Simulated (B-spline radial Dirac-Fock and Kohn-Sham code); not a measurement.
Dipole and non-dipole photoemission parameters of Fl 5p3/2

System: the Fl atom in the configuration [Rn] 5f14 6d10 7s2 7p2 (predicted ground configuration); threshold 507.4 eV (orbital energy of the model). Method: Dirac-Hartree-Slater photoionisation with a Latter tail; cross sections with all multipoles, angular parameters from the dipole term and its interference with E2. Computed with a radial B-spline solver.

Input file task.json (cfg lists n, l and occupation; rrms is the nuclear radius in fm):

```json
{"items": [{
  "Z": 114,
  "q": 0,
  "cfg": [[1, 0, 2], [2, 0, 2], [2, 1, 6], [3, 0, 2], [3, 1, 6], [3, 2, 10], [4, 0, 2], [4, 1, 6], [4, 2, 10], [4, 3, 14], [5, 0, 2], [5, 1, 6], [5, 2, 10], [5, 3, 14], [6, 0, 2], [6, 1, 6], [6, 2, 10], [7, 0, 2], [7, 1, 2]],
  "A": 290,
  "rrms": 6.1036,
  "do": "xps",
  "hv": [53.4, 66.3, 80, 81.6, 122.0, 132.0, 162.0, 197.0, 199.0, 400, 467.0, 541.0, 800, 1000, 1253.6, 1970.0, 2050.0, 2680.0, 2984.4, 3000.0, 3320.0, 3470.0, 4830.0, 5490.0, 5790.0, 6330.0, 7670.0, 11000.0, 12000, 15000]
}]}
```

Launch: `python xray2_run.py task.json out`

For linearly polarised light dσ/dΩ = σ/(4π) [1 + β P₂(cos θ) + (δ + γ cos²θ) sin θ cos φ], with θ from the polarisation vector and φ the angle between the beam and the projection of the electron momentum on the plane normal to the polarisation.

```csv
hν (eV),σ (kb),β,γ,δ
541,177,-0.951,-0.105,0.066
800,114,-0.371,-0.129,0.116
1000,88.8,-0.016,0.060,0.100
1253.6,67.2,0.289,0.237,0.074
1970,36.6,0.754,0.417,0.023
2050,34.4,0.788,0.421,0.019
2680,22.6,0.991,0.395,-0.003
2984.4,18.9,1.061,0.362,-0.009
3000,18.8,1.064,0.360,-0.009
3320,15.9,1.126,0.321,-0.013
3470,14.8,1.152,0.302,-0.014
4830,8.39,1.323,0.146,-0.016
5490,6.63,1.381,0.087,-0.013
5790,6.01,1.403,0.064,-0.011
6330,5.08,1.439,0.030,-0.008
7670,3.51,1.510,-0.020,0.002
11000,1.70,1.621,0.011,0.026
12000,?,?,?,?
15000,0.872,1.694,0.221,0.049
```

Problem. Give the values at 12000 eV.

Solution. σ = 1.42 kb, β = 1.644, γ = 0.051, δ = 0.033.
